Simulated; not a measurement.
Numerical settings for the thorium ion Th65+, [Ar] 3d7. Calculated with a radial shooting solver on a logarithmic mesh with Libxc functionals: scalar-relativistic Kohn-Sham, PBE, spin-polarised, spherical densities, finite nucleus; open shells are filled with parallel spins first (spin-orbit coupling, left out, can overturn this in heavy ions); Fermi nuclear charge, rms radius 5.7848 fm. The defaults (mesh step 0.008 in ln r, mesh end at 40 bohr or more with all orbitals vanishing there, Anderson mixing 0.5 over 9 steps, residual threshold near 1e-9 with the energy settled to 1e-9 hartree or 1e-11 of itself, here a cap of 78 iterations) give E = -22294.429 hartree and 3d at -7462.8 eV in 13 iterations. Times are rough (one thread of a shared host). Changes against that run (0 stands for a change within the tolerance of the run):

setting                    iterations  converged  E (mhartree)  e(3d) (meV)  CPU (s)
mesh step in ln r 0.2              27         no      diverged            -     0.08
mesh step in ln r 0.012            13        yes             0            0     0.08
mesh step in ln r 0.005            13        yes             0            0     0.19
mesh end (bohr) 20                 13        yes             0            0     0.12
mesh end (bohr) 2                  13        yes             0            0     0.12
residual threshold 0.1              9        yes       +0.0016        +0.65     0.09
residual threshold 1e-13           28        yes             0            0     0.17
mixing 0.01                        21        yes             0            0     0.17
linear mixing, mixing 0.5          33        yes             0            0     0.27
linear mixing, mixing 1            78         no             0            0     0.27
mixing history 2                   23        yes             0            0     0.19
iteration cap 2                     2         no     +3.19e+04    -1.69e+06     0.03

No run marked as converged misses the energy by more than 1 mhartree. A mesh that ends early acts as a hard wall.

Hardware used for the timed runs behind this: one thread of Arm Neoverse V2. The machines were shared with other jobs.
